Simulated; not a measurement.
Basis sets compared for CoCp(1,2-C2B9H11) (C₇H₁₆B₉Co). Total charge 0; singlet. Geometry r2SCAN-D4/def2-SVP. The program on 2 threads of AMD EPYC 7R13 on a shared host and a share (18 GiB) of an NVIDIA H100 80GB HBM3; times are rough, and most runs start from earlier orbitals.

| atom | x (Å) | y (Å) | z (Å) |
| --- | --- | --- | --- |
| B1 | -0.3471 | -1.3079 | -0.7603 |
| B2 | -2.4532 | -0.6220 | 1.1023 |
| B3 | -1.2680 | -1.8793 | 0.6636 |
| B4 | -0.9494 | -0.8044 | 2.0301 |
| B5 | -2.2408 | 0.7473 | -0.0218 |
| B6 | -1.5253 | 0.8131 | 1.6101 |
| B7 | -0.9636 | 0.3320 | -1.2064 |
| B8 | -0.6073 | 1.4147 | 0.1968 |
| B9 | -2.0798 | -0.9369 | -0.6138 |
| C10 | 1.8633 | 1.5322 | -1.6970 |
| C11 | 1.9950 | 0.1849 | -2.1648 |
| C12 | 2.7109 | -0.5559 | -1.1734 |
| C13 | 3.0218 | 0.3285 | -0.0966 |
| C14 | 2.4984 | 1.6172 | -0.4189 |
| C15 | 0.0939 | 0.3867 | 1.3783 |
| C16 | 0.2394 | -1.1358 | 0.8430 |
| Co17 | 0.9668 | 0.2390 | -0.4169 |
| H18 | 1.3224 | 2.3332 | -2.1996 |
| H19 | 1.5718 | -0.2165 | -3.0848 |
| H20 | 2.9242 | -1.6246 | -1.2117 |
| H21 | 3.5268 | 0.0558 | 0.8312 |
| H22 | 2.5208 | 2.5002 | 0.2204 |
| H23 | 0.8218 | 0.7371 | 2.1146 |
| H24 | 0.1078 | -2.1608 | -1.4769 |
| H25 | -3.5057 | -0.9004 | 1.6082 |
| H26 | -1.3491 | -3.0576 | 0.8721 |
| H27 | -0.7449 | -1.1781 | 3.1491 |
| H28 | -3.1598 | 1.4617 | -0.3228 |
| H29 | 1.0584 | -1.7383 | 1.2443 |
| H30 | -1.7915 | 1.5722 | 2.4996 |
| H31 | -1.0302 | 0.7255 | -2.3440 |
| H32 | -0.3463 | 2.5894 | 0.1929 |
| H33 | -2.8813 | -1.4521 | -1.3470 |

Single mean-field runs in def2-TZVP are fitted with def2-universal-jkfit. The restricted singlet is unstable towards broken spin symmetry in Hartree–Fock (as tested in another run); at PBE-D4/def2-SVP, PBE-D4/def2-TZVP, PBE0-D4/def2-SVP, PBE0-D4/def2-TZVP this wasn't settled. No other spin state of charge 0 was run. Another isomer (singlet) lies 0.67 eV lower at PBE0-D4/def2-TZVP; other spin states weren't run for this one.

Binding counts from free atoms (B doublet, C triplet, Co quartet, H doublet) in the same basis, without a counterpoise term.

| level | functions | energy (Eh) | HOMO (eV) | LUMO (eV) | binding per atom (eV) | wall time |
| --- | --- | --- | --- | --- | --- | --- |
| PBE-D4/def2-SVP | 335 | -1881.5984 | -6.05 | -3.33 | 4.84 | 3.9 s |
| PBE0-D4/def2-SVP | 335 | -1881.6602 | -7.61 | -2.32 | 4.73 | 8.5 s |

Problem. Estimate the rows for PBE-D4/def2-TZVP (with forces), PBE0-D4/def2-TZVP.

Solution. 
```tsv
level	functions	energy (Eh)	HOMO (eV)	LUMO (eV)	binding per atom (eV)	wall time
PBE-D4/def2-TZVP (with forces)	637	-1882.2941	-6.08	-3.35	4.74	9 s
PBE0-D4/def2-TZVP	637	-1882.3428	-7.59	-2.30	4.65	9 s
```
